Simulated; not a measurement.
## Relative stability

The two ends of one reaction step of C₃H₁₀Cl₃Si₂, doublet (PBE0-D4/def2-TZVP).

A:

H1  (0.811, -0.447, 0.634)
Si2  (-0.175, -0.255, -0.510)
C3  (0.710, 0.737, -1.823)
C4  (-1.663, 0.655, 0.157)
C5  (-0.632, -1.961, -1.122)
Si6  (1.698, 0.348, 2.549)
Cl7  (1.531, 2.259, 1.809)
Cl8  (3.203, 0.367, 3.955)
Cl9  (-0.048, -0.124, 3.522)
H10  (1.597, 0.213, -2.184)
H11  (0.053, 0.917, -2.679)
H12  (1.026, 1.707, -1.430)
H13  (-2.395, 0.822, -0.639)
H14  (-1.378, 1.626, 0.566)
H15  (-2.150, 0.084, 0.951)
H16  (0.249, -2.505, -1.472)
H17  (-1.101, -2.549, -0.330)
H18  (-1.338, -1.895, -1.954)
(Å)

B:

```
18
angstrom
H 2.1385 -0.6394 0.8509
Si -0.2889 -0.0085 -0.3563
C 0.7069 0.8155 -1.7061
C -1.9025 0.8607 -0.0081
C -0.4982 -1.8400 -0.6639
Si 1.4683 0.0953 1.9427
Cl 1.2133 2.1176 1.6759
Cl 2.9095 0.0226 3.4272
Cl -0.1319 -0.8351 2.8369
H 1.6920 0.3543 -1.8085
H 0.1909 0.7185 -2.6675
H 0.8463 1.8779 -1.4992
H -2.5559 0.8144 -0.8859
H -1.7335 1.9111 0.2360
H -2.4233 0.3930 0.8296
H 0.4695 -2.3387 -0.7555
H -1.0521 -2.3142 0.1482
H -1.0489 -2.0049 -1.5963
```

Basis: def2-TZVPP; cores frozen in the correlated methods; orbitals are unrestricted. B3LYP uses VWN-RPA correlation.

Question: Which structure is lower at CCSD(T), and by how much? (Judge from chemistry; the value comes from the calculation.)

Answer: The calculation gives: A, by 0.133 eV (electronic energy, against the other). By their contacts, A is a complex of SiCl₃ ([Cl][Si]([Cl])[Cl]) + C₃H₁₀Si (C[SiH](C)C) and B is a complex of C₃H₉Si ([CH3][Si]([CH3])[CH3]) + SiHCl₃ ([Cl][SiH]([Cl])[Cl]).

All methods give the same order:

| method | E(B) − E(A) (eV) |
| --- | --- |
| SPW92 | 0.057 |
| PBE-D4 | 0.104 |
| BLYP-D4 | 0.205 |
| r2SCAN-D4 | 0.110 |
| B97M-V | 0.225 |
| PBE0-D4 | 0.075 |
| B3LYP-D4 | 0.182 |
| r2SCAN0-D4 | 0.096 |
| BHLYP-D4 | 0.159 |
| CAM-B3LYP-D4 | 0.180 |
| wB97X-V | 0.101 |
| wB97M-V | 0.164 |
| B2PLYP | 0.227 |
| PBE-QIDH | 0.085 |
| RPA on PBE | 0.156 |
| HF | 0.341 |
| MP2 | 0.101 |
| CCSD | 0.156 |
| CCSD(T) | 0.133 |

The T1 diagnostic stays at or below 0.012. ⟨S²⟩ of the unrestricted Hartree–Fock references: 0.75 to 0.76 (a pure state has 0.75).

Labels in which every atom is bracketed show which atoms are joined, not bond orders.

For scale, one of the runs: CCSD(T)/def2-TZVPP, 443 basis functions, launched by `dft run in.yaml --threads 11 --pin off --events-out ev --progress --plain --max-ram 174080MiB --backend cuda --devices 0, --max-vram 75GiB`. The run took 61 s on 11 CPU threads of an AMD EPYC 7R13 and one NVIDIA H100 (shared host), with 1.2 GiB of host memory at its peak.
